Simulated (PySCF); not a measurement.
PySCF input file for GaH3O2Se, SMILES [OH][Ga]([OH])[SeH], ωB97X/def2-TZVP. Geometry: PBE-D3(BJ)/def2-SVP. The structure was generated by enumeration; whether it is a known compound was not checked. The values are those of a single conformer.

```python
import numpy as np
from pyscf import gto, scf, dft, lo
from pyscf.data import radii
from pyscf.prop.polarizability import rks as pol

mol = gto.M(
    atom='''
    Ga   -0.00401706    0.76165100    0.00000000
    O    -1.43624534    1.85624837   -0.00000000
    H    -2.28257537    1.37296800   -0.00000000
    O     1.60274030    1.56843889   -0.00000000
    H     1.49372497    2.53845089   -0.00000000
    Se   -0.05441692   -1.56910632   -0.00000000
    H     1.43159513   -1.57048319   -0.00000000
    ''',
    basis='def2-TZVP',
    charge=0,
    spin=0,
    symmetry=True,
    max_memory=1600,
    verbose=4,
)
mf = dft.RKS(mol, xc='wb97x').density_fit(auxbasis='def2-universal-jkfit')
mf.grids.level = 3
mf.conv_tol = 1e-10
mf.max_cycle = 100
mf.kernel()
mf.analyze()

# [left out here: the lines that compute and print the populations, bond orders and multipoles]
```

Output:

```
PySCF version 2.14.0

[INPUT] verbose = 4
[INPUT] num. atoms = 7
[INPUT] num. electrons = 84
[INPUT] charge = 0
[INPUT] spin (= nelec alpha-beta = 2S) = 0
[INPUT] symmetry True subgroup None
[INPUT] Mole.unit = angstrom
[INPUT] Symbol           X                Y                Z      unit          X                Y                Z       unit  Magmom
[INPUT]  1 Ga    -0.004017060000   0.761651000000   0.000000000000 AA   -0.007591143226   1.439311792501   0.000000000000 Bohr   0.0
[INPUT]  2 O     -1.436245340000   1.856248370000   0.000000000000 AA   -2.714110340283   3.507801038470   0.000000000000 Bohr   0.0
[INPUT]  3 H     -2.282575370000   1.372968000000   0.000000000000 AA   -4.313442307978   2.594533497792   0.000000000000 Bohr   0.0
[INPUT]  4 O      1.602740300000   1.568438890000   0.000000000000 AA    3.028740215803   2.963919945217   0.000000000000 Bohr   0.0
[INPUT]  5 H      1.493724970000   2.538450890000   0.000000000000 AA    2.822731098724   4.796976962758   0.000000000000 Bohr   0.0
[INPUT]  6 Se    -0.054416920000  -1.569106320000   0.000000000000 AA   -0.102833075342  -2.965181205124   0.000000000000 Bohr   0.0
[INPUT]  7 H      1.431595130000  -1.570483190000   0.000000000000 AA    2.705322716961  -2.967783112333   0.000000000000 Bohr   0.0

nuclear repulsion = 530.598748624521
point group symmetry = Cs
symmetry origin: [ 6.07411971e-09 -2.24967389e-09  0.00000000e+00]
symmetry axis x: [1.000000e+00 1.654144e-09 0.000000e+00]
symmetry axis y: [-1.654144e-09  1.000000e+00  0.000000e+00]
symmetry axis z: [0. 0. 1.]
num. orbitals of irrep A' = 121
num. orbitals of irrep A" = 55
number of shells = 66
number of NR pGTOs = 319
number of NR cGTOs = 176
basis = def2-TZVP
ecp = {}


[settings echo left out]
init E= -4477.48532600064
HOMO (A") = -0.314626247497713  LUMO (A') = -0.0789057723498416  gap/eV = 6.41428
cycle= 1 E= -4478.62846338689  delta_E= -1.14  |g|= 1.25  |ddm|= 2.18
[...]
MO #110 (A' #77), energy= 1.89289972994499 occ= 0
MO #111 (A' #78), energy= 1.94668590852714 occ= 0
MO #112 (A" #34), energy= 1.9700678338948 occ= 0
MO #113 (A' #79), energy= 1.99849566151263 occ= 0
MO #114 (A" #35), energy= 2.01258111808166 occ= 0
MO #115 (A' #80), energy= 2.01813604912095 occ= 0
MO #116 (A" #36), energy= 2.05519479006792 occ= 0
MO #117 (A' #81), energy= 2.11944356930567 occ= 0
MO #118 (A" #37), energy= 2.22261062449917 occ= 0
MO #119 (A" #38), energy= 2.26067199894033 occ= 0
MO #120 (A' #82), energy= 2.28203087795479 occ= 0
MO #121 (A' #83), energy= 2.32728354917936 occ= 0
MO #122 (A" #39), energy= 2.3533967859928 occ= 0
MO #123 (A" #40), energy= 2.41528280454867 occ= 0
MO #124 (A' #84), energy= 2.415862280764 occ= 0
MO #125 (A' #85), energy= 2.46109226124269 occ= 0
MO #126 (A' #86), energy= 2.50549443222889 occ= 0
MO #127 (A' #87), energy= 2.52245302846687 occ= 0
MO #128 (A' #88), energy= 2.53778621038353 occ= 0
MO #129 (A' #89), energy= 2.59387187611117 occ= 0
MO #130 (A" #41), energy= 2.80096192071151 occ= 0
MO #131 (A' #90), energy= 2.81199976201525 occ= 0
MO #132 (A' #91), energy= 2.81947490097898 occ= 0
MO #133 (A" #42), energy= 2.86343333417006 occ= 0
MO #134 (A' #92), energy= 2.908962014766 occ= 0
MO #135 (A' #93), energy= 3.00630286548805 occ= 0
MO #136 (A' #94), energy= 3.05036297927978 occ= 0
MO #137 (A" #43), energy= 3.32567518893957 occ= 0
MO #138 (A' #95), energy= 3.35653486252526 occ= 0
MO #139 (A' #96), energy= 3.42860108218206 occ= 0
MO #140 (A" #44), energy= 3.56661099749295 occ= 0
MO #141 (A' #97), energy= 3.61902660324811 occ= 0
MO #142 (A" #45), energy= 3.64601981124676 occ= 0
MO #143 (A' #98), energy= 3.72450043313906 occ= 0
MO #144 (A' #99), energy= 3.82797560923323 occ= 0
MO #145 (A' #100), energy= 3.87085756309953 occ= 0
MO #146 (A' #101), energy= 3.89772100598978 occ= 0
MO #147 (A' #102), energy= 4.2577775697218 occ= 0
MO #148 (A' #103), energy= 4.3601378482423 occ= 0
MO #149 (A" #46), energy= 5.22357688278494 occ= 0
MO #150 (A' #104), energy= 5.23284793147793 occ= 0
MO #151 (A" #47), energy= 5.25914347043474 occ= 0
MO #152 (A' #105), energy= 5.2592100765001 occ= 0
MO #153 (A' #106), energy= 5.29311500849954 occ= 0
MO #154 (A" #48), energy= 5.29769894753454 occ= 0
MO #155 (A" #49), energy= 5.3189751977952 occ= 0
MO #156 (A' #107), energy= 5.39093926495647 occ= 0
MO #157 (A" #50), energy= 5.49310732261232 occ= 0
MO #158 (A" #51), energy= 5.50358978593743 occ= 0
MO #159 (A' #108), energy= 5.50896324307981 occ= 0
MO #160 (A' #109), energy= 5.56353664452009 occ= 0
MO #161 (A' #110), energy= 5.61688398625316 occ= 0
MO #162 (A' #111), energy= 6.23896441059881 occ= 0
MO #163 (A' #112), energy= 6.27602979390744 occ= 0
MO #164 (A" #52), energy= 6.43441149289308 occ= 0
MO #165 (A" #53), energy= 6.48645609156305 occ= 0
MO #166 (A" #54), energy= 6.58220045287309 occ= 0
MO #167 (A" #55), energy= 6.62141573908822 occ= 0
MO #168 (A' #113), energy= 6.62731585999165 occ= 0
MO #169 (A' #114), energy= 6.69070247615569 occ= 0
MO #170 (A' #115), energy= 6.76498479354426 occ= 0
MO #171 (A' #116), energy= 6.88283500999634 occ= 0
MO #172 (A' #117), energy= 6.94516596161166 occ= 0
MO #173 (A' #118), energy= 7.07368213019376 occ= 0
MO #174 (A' #119), energy= 7.1335800331085 occ= 0
MO #175 (A' #120), energy= 43.480426966441 occ= 0
MO #176 (A' #121), energy= 43.5195450758902 occ= 0
 ** Mulliken pop on meta-lowdin orthogonal AOs  **
 ** Mulliken pop  **
pop of  0 Ga 1s           1.99997
pop of  0 Ga 2s           1.99961
pop of  0 Ga 3s           1.99571
pop of  0 Ga 4s           0.82453
pop of  0 Ga 5s           0.00687
pop of  0 Ga 6s           0.00082
pop of  0 Ga 2px          1.99996
pop of  0 Ga 2py          1.99996
pop of  0 Ga 2pz          1.99996
pop of  0 Ga 3px          1.99983
pop of  0 Ga 3py          1.99982
pop of  0 Ga 3pz          1.99983
pop of  0 Ga 4px          0.38603
pop of  0 Ga 4py          0.51416
pop of  0 Ga 4pz          0.34443
pop of  0 Ga 5px          0.01154
pop of  0 Ga 5py          0.01471
pop of  0 Ga 5pz          0.00167
pop of  0 Ga 6px          0.00020
pop of  0 Ga 6py          0.00041
pop of  0 Ga 6pz          0.00011
pop of  0 Ga 3dxy         1.99714
pop of  0 Ga 3dyz         1.99915
pop of  0 Ga 3dz^2        1.99665
pop of  0 Ga 3dxz         1.99952
pop of  0 Ga 3dx2-y2      1.99854
pop of  0 Ga 4dxy         0.00296
pop of  0 Ga 4dyz         0.00416
pop of  0 Ga 4dz^2        0.00118
pop of  0 Ga 4dxz         0.00587
pop of  0 Ga 4dx2-y2      0.00521
pop of  0 Ga 5dxy         0.00121
pop of  0 Ga 5dyz         0.00367
pop of  0 Ga 5dz^2        0.00075
pop of  0 Ga 5dxz         0.00500
pop of  0 Ga 5dx2-y2      0.00330
pop of  0 Ga 6dxy         0.00107
pop of  0 Ga 6dyz         0.00012
pop of  0 Ga 6dz^2        0.00015
pop of  0 Ga 6dxz         0.00021
pop of  0 Ga 6dx2-y2      0.00085
pop of  0 Ga 4f-3         0.00128
pop of  0 Ga 4f-2         0.00073
pop of  0 Ga 4f-1         0.00075
pop of  0 Ga 4f+0         0.00127
pop of  0 Ga 4f+1         0.00045
pop of  0 Ga 4f+2         0.00048
pop of  0 Ga 4f+3         0.00125
pop of  1 O 1s            1.99996
pop of  1 O 2s            1.65975
pop of  1 O 3s            0.00257
pop of  1 O 4s            0.00064
pop of  1 O 5s            0.00005
pop of  1 O 2px           1.43009
pop of  1 O 2py           1.72903
pop of  1 O 2pz           1.86888
pop of  1 O 3px           0.00338
pop of  1 O 3py           0.00420
pop of  1 O 3pz           0.00556
pop of  1 O 4px           0.00036
pop of  1 O 4py           0.00046
pop of  1 O 4pz           0.00014
pop of  1 O 3dxy          0.00400
pop of  1 O 3dyz          0.00188
pop of  1 O 3dz^2         0.00225
pop of  1 O 3dxz          0.00004
pop of  1 O 3dx2-y2       0.00136
pop of  1 O 4dxy          0.00025
pop of  1 O 4dyz          0.00015
pop of  1 O 4dz^2         0.00027
pop of  1 O 4dxz          0.00001
pop of  1 O 4dx2-y2       0.00010
pop of  1 O 4f-3          0.00031
pop of  1 O 4f-2          0.00000
pop of  1 O 4f-1          0.00011
pop of  1 O 4f+0          0.00010
pop of  1 O 4f+1          0.00018
pop of  1 O 4f+2          0.00002
pop of  1 O 4f+3          0.00003
pop of  2 H 1s            0.64450
pop of  2 H 2s            0.00651
pop of  2 H 3s            0.00529
pop of  2 H 2px           0.00082
pop of  2 H 2py           0.00145
pop of  2 H 2pz           0.00180
pop of  3 O 1s            1.99996
pop of  3 O 2s            1.66241
pop of  3 O 3s            0.00255
pop of  3 O 4s            0.00067
pop of  3 O 5s            0.00005
pop of  3 O 2px           1.72828
pop of  3 O 2py           1.43001
pop of  3 O 2pz           1.86632
pop of  3 O 3px           0.00417
pop of  3 O 3py           0.00305
pop of  3 O 3pz           0.00533
pop of  3 O 4px           0.00056
pop of  3 O 4py           0.00026
pop of  3 O 4pz           0.00015
pop of  3 O 3dxy          0.00208
pop of  3 O 3dyz          0.00041
pop of  3 O 3dz^2         0.00235
pop of  3 O 3dxz          0.00160
pop of  3 O 3dx2-y2       0.00333
pop of  3 O 4dxy          0.00020
pop of  3 O 4dyz          0.00002
pop of  3 O 4dz^2         0.00029
pop of  3 O 4dxz          0.00016
pop of  3 O 4dx2-y2       0.00015
pop of  3 O 4f-3          0.00028
pop of  3 O 4f-2          0.00001
pop of  3 O 4f-1          0.00021
pop of  3 O 4f+0          0.00010
pop of  3 O 4f+1          0.00007
pop of  3 O 4f+2          0.00001
pop of  3 O 4f+3          0.00004
pop of  4 H 1s            0.64396
pop of  4 H 2s            0.00670
pop of  4 H 3s            0.00525
pop of  4 H 2px           0.00149
pop of  4 H 2py           0.00077
pop of  4 H 2pz           0.00178
pop of  5 Se 1s           1.99997
pop of  5 Se 2s           1.99962
pop of  5 Se 3s           1.99873
pop of  5 Se 4s           1.72334
pop of  5 Se 5s           0.00152
pop of  5 Se 6s           0.00158
pop of  5 Se 2px          1.99998
pop of  5 Se 2py          1.99998
pop of  5 Se 2pz          1.99999
pop of  5 Se 3px          1.99977
pop of  5 Se 3py          1.99979
pop of  5 Se 3pz          1.99983
pop of  5 Se 4px          1.16688
pop of  5 Se 4py          1.39856
pop of  5 Se 4pz          1.87244
pop of  5 Se 5px          0.00840
pop of  5 Se 5py          0.00366
pop of  5 Se 5pz          0.00084
pop of  5 Se 6px          0.00038
pop of  5 Se 6py          0.00042
pop of  5 Se 6pz          0.00020
pop of  5 Se 3dxy         1.99984
pop of  5 Se 3dyz         1.99988
pop of  5 Se 3dz^2        1.99987
pop of  5 Se 3dxz         1.99987
pop of  5 Se 3dx2-y2      1.99978
pop of  5 Se 4dxy         0.00223
pop of  5 Se 4dyz         0.00350
pop of  5 Se 4dz^2        0.00570
pop of  5 Se 4dxz         0.00109
pop of  5 Se 4dx2-y2      0.01072
pop of  5 Se 5dxy         0.00041
pop of  5 Se 5dyz         0.00030
pop of  5 Se 5dz^2        0.00027
pop of  5 Se 5dxz         0.00008
pop of  5 Se 5dx2-y2      0.00055
pop of  5 Se 6dxy         0.00002
pop of  5 Se 6dyz         0.00002
pop of  5 Se 6dz^2        0.00004
pop of  5 Se 6dxz         0.00001
pop of  5 Se 6dx2-y2      0.00002
pop of  5 Se 4f-3         0.00016
pop of  5 Se 4f-2         0.00001
pop of  5 Se 4f-1         0.00043
pop of  5 Se 4f+0         0.00053
pop of  5 Se 4f+1         0.00050
pop of  5 Se 4f+2         0.00004
pop of  5 Se 4f+3         0.00022
pop of  6 H 1s            0.90152
pop of  6 H 2s            0.00619
pop of  6 H 3s            0.00070
pop of  6 H 2px           0.00396
pop of  6 H 2py           0.00032
pop of  6 H 2pz           0.00071
 [note: PySCF takes these on meta-Lowdin orbitals]
 ** Mulliken atomic charges  **
charge of    0Ga =      0.86696
charge of    1O =     -0.71615
charge of    2H =      0.33962
charge of    3O =     -0.71508
charge of    4H =      0.34005
charge of    5Se =     -0.20200
charge of    6H =      0.08661
Dipole moment(X, Y, Z, Debye): -1.01242, -0.26510,  0.00000
Mulliken charges [ 0.5751 -0.5578  0.3242 -0.5554  0.3276 -0.2573  0.1437] spin [0. 0. 0. 0. 0. 0. 0.]
lowdin charges [-0.1098 -0.2233  0.1764 -0.2194  0.182   0.1175  0.0766] spin [0. 0. 0. 0. 0. 0. 0.]
meta_lowdin charges [ 0.867  -0.7162  0.3396 -0.7151  0.34   -0.202   0.0866] spin [0. 0. 0. 0. 0. 0. 0.]
IAO charges [ 0.9548 -0.7649  0.3568 -0.765   0.3567 -0.2137  0.0752] spin [0. 0. 0. 0. 0. 0. 0.]
bond order Ga1-O2: Mayer 1.114, Wiberg (Lowdin) 1.528
bond order Ga1-H3: Mayer 0.022, Wiberg (Lowdin) 0.100
bond order O2-H3: Mayer 0.885, Wiberg (Lowdin) 1.037
bond order Ga1-O4: Mayer 1.131, Wiberg (Lowdin) 1.532
bond order Ga1-H5: Mayer 0.022, Wiberg (Lowdin) 0.102
bond order O4-H5: Mayer 0.881, Wiberg (Lowdin) 1.030
bond order Ga1-Se6: Mayer 1.166, Wiberg (Lowdin) 1.668
bond order Ga1-H7: Mayer 0.014, Wiberg (Lowdin) 0.109
bond order Se6-H7: Mayer 0.954, Wiberg (Lowdin) 0.981
dipole / D [-1.0124 -0.2651  0.    ] traceless quadrupole (Buckingham) / D A [[ 2.0181  0.713   0.    ]
 [ 0.713  -1.3327  0.    ]
 [ 0.      0.     -0.6854]]
ESP charges [ 0.748  -0.7195  0.414  -0.7677  0.4583 -0.3098  0.1766]
Isotropic polarizability 59.3719579634
Polarizability anisotropy 27.3593325948
```

The calculation finished and met its thresholds.

Cost: roughly 50 core-seconds.
